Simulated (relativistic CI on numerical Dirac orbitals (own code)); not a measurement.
What each ingredient does to the levels of Fr45+

Base calculation: Dirac-Coulomb-Breit CI, separate exchange-only KLI orbitals for each configuration, model QED (radiative potential, 1s self-energy scaled to tabulated hydrogen-like ionisation energies), unscaled Slater integrals.

Configuration list (outside the closed core [Ar] 3d10): 4s2 4p6 4d6, 4s2 4p6 4d5 4f, 4s2 4p5 4d7, 4s2 4p4 4d8, 4s 4p6 4d7, 4s 4p6 4d6 4f, 4p6 4d8, 4s 4p5 4d8, 4s2 4p6 4d5 5s, 4s2 4p6 4d5 5d, 4s2 4p4 4d7 5s, 4s2 4p6 4d4 5s2, 4s 4p6 4d6 5s, 4s2 4p6 4d5 6s, 4p6 4d7 5s, 4p6 4d7 5p. Levels of other configurations are missing.

Variants: (1) valence Slater integrals scaled by 0.9; (2) Breit term removed; (3) one mean potential for all configurations. Shifts of the energy above 4s2 4p6 4d6 3F_4, in cm⁻¹, for the lowest level and the first level of each name with at least 55 % of one term (blank where a level changes its place among those of its configuration and J or its character, or is not in the variant):

```
            Level     Base    Δ(1)    Δ(2)  Δ(3)
 4s2 4p6 4d6 3F_4        0       0       0     0
 4s2 4p6 4d6 3P_0    99867   -7758   -1684    -1
 4s2 4p6 4d6 5D_3   307915   +3163   +5573   +14
 4s2 4p6 4d6 3G_5   352042   -2209   +7422   +15
 4s2 4p6 4d6 3H_6   355915   -2794   +8536   +16
 4s2 4p6 4d6 3P_1   434634   -8949   +4631   +13
 4s2 4p6 4d6 3F_3   444929  -10623   +5640   +13
 4s2 4p6 4d6 5D_2   638497   +3778  +11109   +28
 4s2 4p6 4d6 5D_0   649110   +2500  +10538   +28
 4s2 4p6 4d6 3H_5   689266   -1960  +13667   +29
 4s2 4p6 4d6 1I_6   707479   -4158  +14957   +30
 4s2 4p6 4d6 1D_2   866815  -19209  +11188   +26
 4s2 4p6 4d6 1S_0   935394  -25029  +10314   +25
4s2 4p5 4d7 5G°_6  2014894  +19063  +13476  -632
```

At this charge energies of transitions that change n are usually good to better than 1 %, and those within a shell (Δn = 0) to a few per cent.

Ionisation energy from the two ground configurations alone: base 2384.12 eV; Breit term removed 2385.27 eV. The NIST ASD value (theoretical) is 2384 eV.

LS names give the leading component of a level, which can be under half, so a name can repeat, a term be missing and a line seem to break the LS rules.

Time and hardware: 4 timed runs behind this took 1.7 to 2.3 s of wall time each, on one thread (processor not recorded).
